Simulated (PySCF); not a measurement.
GeH₂O, SMILES [OH][GeH] (connectivity only; charge and spin as stated), neutral, multiplicity 1. Heavy atoms are numbered as in [GeH:1][OH:3]. Hydrogens are named by the atom that carries them.

Geometry: PBE0-D3(BJ)/def2-TZVP.

Computed with CAM-B3LYP/def2-TZVPD (PySCF).

Mulliken values depend strongly on the basis, most of all with diffuse functions as here. ESP charges are fitted to the potential on shells at 1.4 to 2.0 van der Waals radii. Atomic charges (e), one atom of each kind:

```tsv
atom	Mulliken	IAO	ESP fit	meta-Löwdin
Ge1 (GeH)	0.28	0.53	0.27	___
H on Ge1	-0.07	-0.16	-0.10	___
O3 (OH)	-0.53	-0.73	-0.57	___
H on O3	0.32	0.36	0.40	___
```

Task: Complete the blanks. (Estimate from the structure and the level; the computed values follow.)

Result: 
- Ge1 (GeH), meta-Löwdin: 0.49
- H on Ge1, meta-Löwdin: -0.13
- O3 (OH), meta-Löwdin: -0.69
- H on O3, meta-Löwdin: 0.34
